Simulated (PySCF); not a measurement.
## Electric field gradients of `[NH3]->[Ir](<-[NH3])(<-[NH3])([F])([F])[F]`, F$_{3}$H$_{9}$IrN$_{3}$

Geometry:
| atom | x (Å) | y (Å) | z (Å) |
| --- | --- | --- | --- |
| Ir1 | 0.257 | 0.259 | 0.262 |
| F2 | 0.099 | 0.098 | 2.240 |
| N3 | 0.553 | 0.558 | -1.754 |
| H4 | 0.377 | 1.567 | -1.834 |
| H5 | 0.067 | 0.049 | -2.489 |
| H6 | 1.568 | 0.407 | -1.821 |
| F7 | 2.234 | 0.100 | 0.090 |
| N8 | -1.756 | 0.558 | 0.573 |
| H9 | -1.824 | 0.396 | 1.586 |
| H10 | -2.496 | 0.063 | 0.080 |
| H11 | -1.828 | 1.571 | 0.410 |
| F12 | 0.085 | 2.236 | 0.092 |
| N13 | 0.568 | -1.754 | 0.569 |
| H14 | 0.076 | -2.494 | 0.074 |
| H15 | 0.405 | -1.825 | 1.582 |
| H16 | 1.581 | -1.821 | 0.406 |

Level of theory for the field gradients with picture change: PBE0/pcSseg-1 (x2c-TZVPall-2c with s functions decontracted on Ir), spin–orbit X2C-1e with SNSO screening, no solvent, Gaussian nuclear model, structure from PBE0-D3(BJ)/def2-SVP (PySCF 2.14 with density-fitted X2C routines).

Quadrupole moments (barn): 14N 0.02044.

Problem. Give Vzz, the asymmetry η and eQq/h.

Solution. 
```tsv
nucleus	atoms	Vzz (au)	η	eQq/h (MHz)
14N	N3/N8/N13	-0.419	0.40	-2.01
```

Problem. What do the heavy atoms' gradients become without picture change?

Solution. 
```json
{"atoms": "Ir1", "with picture change": "-0.072", "without": "0.844"}
```

Vzz in au. Without picture change the untransformed operator acts on decoupled orbitals, whose amplitude near the nucleus is too large.

Timing: the PySCF run behind this (16 atoms in its input) took 11 min of wall time on one thread of Arm Neoverse V1, with a peak memory of 2 GiB. The host was shared with other jobs, which can slow a run.
